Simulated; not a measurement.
Pd4.5+, 41.5 electrons, occupied as [Kr] 4d(up 4.5, down 1) (fractional occupations, a model configuration).

Calculated with a radial shooting solver on a logarithmic mesh with Libxc functionals: scalar-relativistic Kohn-Sham, PBE, spin-polarised, spherical densities, finite nucleus; Fermi nuclear charge, rms radius 4.5318 fm.

Energy parts (eV):
part                       energy
total                 -137161.548
kinetic                142275.863
electron-nucleus      -328612.443
Hartree                 53030.642
exchange-correlation    -3855.610

Orbitals (lengths in bohr, moments of r in powers of bohr):
\begin{tabular}{lrrr}
orbital & occ. & eigenvalue (eV) & <r^4> \\ \hline
1s up & 1 & -24234.52 & 4.883e-06 \\
1s down & 1 & -24234.53 & 4.883e-06 \\
2s up & 1 & -3598.440 & 0.0008750 \\
2s down & 1 & -3597.688 & 0.0008748 \\
2p up & 3 & -3233.386 & 0.0006271 \\
2p down & 3 & -3232.818 & 0.0006268 \\
3s up & 1 & -705.4707 & 0.04156 \\
3s down & 1 & -705.0999 & 0.04149 \\
3p up & 3 & -585.5281 & 0.04470 \\
3p down & 3 & -585.1014 & 0.04457 \\
3d up & 5 & -395.1986 & 0.04374 \\
3d down & 5 & -394.5235 & 0.04354 \\
4s up & 1 & -153.4224 & 1.408 \\
4s down & 1 & -150.2731 & 1.401 \\
4p up & 3 & -118.3483 & 2.030 \\
4p down & 3 & -115.0840 & 2.036 \\
4d up & 4.5 & -66.8858 & 5.029 \\
4d down & 1 & -63.6573 & 5.294 \\
\end{tabular}

The highest occupied level is 4d down at -63.657 eV. The spin density at the nucleus is -3.501 e/bohr^3 (1s -0.069, 2s -1.521, 3s 0.584, 4s -2.495). Spin moment in Bohr magnetons: 3.5. The electron density at the nucleus is 1.36e+05 e/bohr^3 (large components only). Summed over all electrons, <r^2> = 21.46 bohr^2, which gives a Langevin (diamagnetic) susceptibility term of -17 x 10^-6 cm^3/mol. The density falls to 0.001 e/bohr^3 at r = 2.85 bohr.

Time and hardware: the calculation behind this took 0.24 s on one thread (processor not recorded).
